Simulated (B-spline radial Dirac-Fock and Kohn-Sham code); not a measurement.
## X-ray form factors of thorium in several charge states

The computed values come from an atomic code on a B-spline grid: configuration-average Dirac-Fock orbitals.

Configurations: Th³¹⁺ [Kr] 4d10 4f13; Th³²⁺ [Kr] 4d10 4f12; Th³³⁺ [Kr] 4d10 4f11; Th³⁵⁺ [Kr] 4d10 4f9. The first column is f₀ of Th³¹⁺, the others are differences from it.

```tsv
s (Å⁻¹)	Th³¹⁺	Δ Th³²⁺	Δ Th³³⁺	Δ Th³⁵⁺
0	59.000	-1.000	-2.000	-4.000
0.1	58.643	-0.985	-1.970	-3.942
0.2	57.593	-0.940	-1.882	-3.772
0.3	55.903	-0.869	-1.743	-3.505
0.4	53.660	-0.778	-1.564	-3.159
0.5	50.972	-0.674	-1.358	-2.759
0.7	44.756	-0.453	-0.922	-1.904
0.9	38.225	-0.256	-0.529	-1.123
1.1	32.164	-0.110	-0.235	-0.527
1.4	24.898	+0.006	+0.005	-0.022
```
